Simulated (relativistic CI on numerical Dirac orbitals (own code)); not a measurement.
**Calculated levels, Pa45+**

These numbers are calculated, not measured: Dirac-Coulomb-Breit CI, orbitals from a KLI potential per configuration, QED by a radiative potential, unscaled Slater integrals (own radial code, finite nucleus).

CI space (outside the closed core [Ar] 3d10): 4s2 4p6 4d10, 4s2 4p6 4d9 4f, 4s2 4p5 4d10 4f, 4s 4p6 4d10 4f, 4s2 4p6 4d9 5s, 4s2 4p6 4d9 5p, 4s2 4p6 4d9 5d, 4s2 4p5 4d10 5s, 4s2 4p6 4d9 5f, 4s2 4p5 4d10 5p, 4s2 4p6 4d9 5g, 4s2 4p6 4d9 6s, 4s2 4p5 4d10 5d, 4s 4p6 4d10 5s, 4s2 4p6 4d9 6p, 4s2 4p5 4d10 5f, 4s2 4p6 4d9 6d, 4p6 4d10 4f2, 4p6 4d9 4f3, 4p5 4d10 4f3, 4p6 4d9 4f2 5s, 4p6 4d9 4f2 5p, 4p6 4d9 4f2 5d. Double excitations out of closed p, d and f shells are left out; levels of such configurations are missing from the list, as are those of other unlisted configurations, and high levels can miss mixing partners. These lack a partner that the ground configuration has and come out too high: 4s2 4p5 4d10 5s, 4s2 4p6 4d9 5f, 4s2 4p5 4d10 5p, 4s2 4p6 4d9 5g, 4s2 4p6 4d9 6s.

| No. | Configuration | Term | J | E (10³ cm⁻¹) | % | Next component (%) | Lifetime (s) |
| --- | --- | --- | --- | --- | --- | --- | --- |
| 1 | 4s2 4p6 4d10 | 1S | 0 | 0.0 | 100 |  |  |
| 2 | 4s2 4p6 4d9 4f | 3P° | 0 | 2206.7 | 100 |  |  |
| 3 | 4s2 4p6 4d9 4f | 3P° | 1 | 2241.5 | 75 | 25 3D° | 1.06e-08 |
| 4 | 4s2 4p6 4d9 4f | 3H° | 5 | 2284.4 | 56 | 40 1H° |  |
| 5 | 4s2 4p6 4d9 4f | 3D° | 2 | 2292.2 | 53 | 23 3F° | 1.19e-04 |
| 6 | 4s2 4p6 4d9 4f | 3F° | 3 | 2323.1 | 57 | 19 3D° | 2.77e-03 |
| 7 | 4s2 4p6 4d9 4f | 3G° | 4 | 2330.4 | 49 | 24 1G° | 1.93e-03 |
| 8 | 4s2 4p6 4d9 4f | 3H° | 6 | 2379.7 | 100 |  | 9.29e-05 |
| 9 | 4s2 4p6 4d9 4f | 1D° | 2 | 2391.2 | 51 | 31 3P° | 4.71e-06 |
| 10 | 4s2 4p6 4d9 4f | 3F° | 4 | 2435.2 | 66 | 31 1G° | 5.46e-05 |
| 11 | 4s2 4p6 4d9 4f | 3G° | 5 | 2454.7 | 81 | 18 1H° | 3.99e-05 |
| 12 | 4s2 4p6 4d9 4f | 3D° | 3 | 2463.2 | 46 | 43 1F° | 2.31e-05 |
| 13 | 4s2 4p6 4d9 4f | 3D° | 1 | 2522.6 | 70 | 23 3P° | 2.47e-12 |
| 14 | 4s2 4p6 4d9 4f | 3H° | 4 | 2684.7 | 81 | 16 1G° | 9.94e-07 |
| 15 | 4s2 4p6 4d9 4f | 3F° | 2 | 2707.0 | 46 | 43 1D° | 9.36e-07 |
| 16 | 4s2 4p6 4d9 4f | 3G° | 3 | 2764.5 | 70 | 25 1F° | 8.72e-07 |
| 17 | 4s2 4p6 4d9 4f | 3D° | 2 | 2785.4 | 45 | 37 3P° | 1.06e-06 |
| 18 | 4s2 4p6 4d9 4f | 3H° | 5 | 2817.8 | 43 | 42 1H° | 8.45e-07 |
| 19 | 4s2 4p6 4d9 4f | 3F° | 3 | 2850.5 | 38 | 34 3D° | 8.68e-07 |
| 20 | 4s2 4p6 4d9 4f | 3G° | 4 | 2860.8 | 47 | 29 1G° | 8.87e-07 |
| 21 | 4s2 4p6 4d9 4f | 1P° | 1 | 3100.1 | 93 | 6 3D° | 1.10e-13 |
| 22 | 4s2 4p5 4d10 4f | 3D | 1 | 4736.0 | 100 |  | 5.00e-13 |
| 23 | 4s2 4p5 4d10 4f | 3D | 2 | 4788.5 | 65 | 35 3F | 4.88e-13 |
| 24 | 4s2 4p5 4d10 4f | 3G | 4 | 4789.9 | 56 | 40 1G | 4.76e-13 |
| 25 | 4s2 4p5 4d10 4f | 3F | 3 | 4823.8 | 53 | 23 3G | 4.75e-13 |
| 26 | 4s2 4p5 4d10 4f | 3G | 5 | 4882.3 | 100 |  | 4.81e-13 |
| 27 | 4s2 4p5 4d10 4f | 1F | 3 | 4917.1 | 46 | 41 3D | 4.87e-13 |
| 28 | 4s2 4p5 4d10 4f | 3F | 4 | 4954.5 | 70 | 26 1G | 4.70e-13 |
| 29 | 4s2 4p5 4d10 4f | 1D | 2 | 4974.9 | 64 | 21 3F | 5.02e-13 |
| 30 | 4s2 4p6 4d9 5s | 3D | 3 | 5896.5 | 100 |  | 1.49e-08 |

Energies count from the lowest computed level; ° marks odd parity; lifetimes are radiative, by E1, M1, E2, M2, E3 decay to levels of this space only; some are left blank where a channel outside the calculation adds to the decay or the decay crosses a small, uncertain gap.

The mean weight of the leading LS term, summed over parents, in these 30 levels is 67 %, and that of the leading jj configuration (from the same eigenvectors) 95 %, so jj coupling describes them better and the LS labels are nominal.

At this charge energies of transitions that change n are usually good to better than 1 %, and those within a shell (Δn = 0) to a few per cent.

LS names give the leading component of a level, which can be under half, so a name can repeat, a term be missing and a line seem to break the LS rules.

The calculation behind this needed 3.3 s of wall time on one thread of Arm Neoverse V2. The host was shared with other jobs, which can slow a run.
